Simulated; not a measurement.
Reaction (isomerisation): `BC(C=O)[SiH2]Cl` → `C=C[SiH2]B(O)Cl`

Isolated molecules relaxed with PBE0-D4/def2-TZVP; ΔE leaves out vibrations. CCSD(T)/CBS is the MP2 limit (def2-TZVPP, def2-QZVPP) plus CCSD(T) − MP2 in def2-TZVPP, frozen cores. DFT in def2-TZVPP. B3LYP here is the variant with VWN-RPA as its local correlation; programs differ in this. One conformer a species, not always the lowest.

```tsv
level	ΔE (kJ/mol)	difference from CCSD(T)/CBS
PBE-D4	-119.7	1.7
r2SCAN-D4	-114.5	6.9
PBE0-D4	-117.3	4.1
B3LYP-D4	-116.9	4.5
ωB97X-V	-107.2	14.2
ωB97M-V	-112.3	9.1
B2PLYP	-116.3	5.1
PBE	-121.3	0.1
r2SCAN	-114.8	6.6
PBE0	-118.6	2.8
B3LYP	-119.6	1.8
HF/def2-TZVPP	-102.1	19.3
MP2/def2-TZVPP	-112.4	9.0
SCS-MP2/def2-TZVPP	-109.2	12.2
CCSD/def2-TZVPP	-117.7	3.7
CCSD(T)/def2-TZVPP	-119.4	2.0
HF/def2-QZVPP	-101.5	19.9
MP2/def2-QZVPP	-113.4	8.0
SCS-MP2/def2-QZVPP	-110.5	10.9
HF/CBS(def2)	-101.4	20.0
MP2/CBS(def2)	-114.4	7.0
CCSD/CBS(def2)	-119.7	1.7
CCSD(T)/CBS	-121.4	0
```

Largest T1 diagnostic among the species: 0.014.

In def2-TZVPP, CCSD(T) changes the Hartree–Fock value by −17.2 kJ/mol (the triples alone add −1.7 kJ/mol) and MP2 changes it by −10.3 kJ/mol.

CCSD(T)/CBS has its own doubt, a few kJ/mol and more with outer-core shells, so smaller differences from it don't rank the levels.

Wall-clock times of runs on species here (12 atoms): PBE-D4/def2-TZVPP single point (2 runs), 3.7 to 3.9 s each; B3LYP-D4/def2-TZVPP single point (2 runs), 8 to 8.5 s each; wB97M-V/def2-TZVPP single point (2 runs), 18 to 19 s each; CCSD(T)/def2-TZVPP single point (2 runs), 6.2 to 6.5 min each. They ran on 4 threads of Arm Neoverse V1. The hosts were shared, so the times are rough. The program was a development build.
